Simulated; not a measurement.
Question: The table gives one normalised radial function P(r) = r R(r) of Ac+ in [Xe] 4f14 5d10 6s1.75 6p6 7s2 6d0.25 (r in bohr). All-electron calculation, scalar-relativistic Kohn-Sham, PBE, spin-unpolarised, spherical densities, point nucleus. Program: a radial shooting solver on a logarithmic mesh with Libxc functionals.

| r | P |
|---|---|
| 0.001715 | 0.0807 |
| 0.002343 | 0.0950 |
| 0.003227 | 0.1089 |
| 0.004444 | 0.1190 |
| 0.006071 | 0.1204 |
| 0.00836 | 0.1068 |
| 0.01142 | 0.0717 |
| 0.01573 | 0.0086 |
| 0.02166 | -0.0764 |
| 0.02959 | -0.1552 |
| 0.04075 | -0.1808 |
| 0.05567 | -0.0985 |
| 0.07667 | 0.0918 |
| 0.1056 | 0.2507 |
| 0.1442 | 0.1668 |
| 0.1986 | -0.1724 |
| 0.2735 | -0.3580 |
| 0.3737 | -0.0241 |
| 0.5146 | 0.4780 |
| 0.7031 | 0.3682 |
| 0.9682 | -0.3821 |
| 1.333 | -0.9328 |
| 1.822 | -0.8152 |
| 2.509 | -0.3773 |
| 3.455 | -0.0928 |
| 4.72 | -0.0116 |
| 6.5 | -0.0005 |
| 8.879 | 0.0000 |
| 12.23 | 0.0000 |

Which n and l does it have? It may be an empty orbital.

Answer: n = 6, l = 0: the number of nodes gives n - l - 1 = 5, the rise at small r (about r^(l+1), flatter next to the nucleus through relativity) gives l, and the extent must fit the shell. The curve is that of 6s. 6s: eigenvalue -48.464 eV, 5 radial nodes at r = 0.0163, 0.0666, 0.171, 0.379, 0.835 bohr, <r> = 1.59 bohr, 90 % of the charge inside 2.26 bohr.

Time and hardware: the calculation behind this took 0.19 s (wall time) on one thread (processor not recorded).
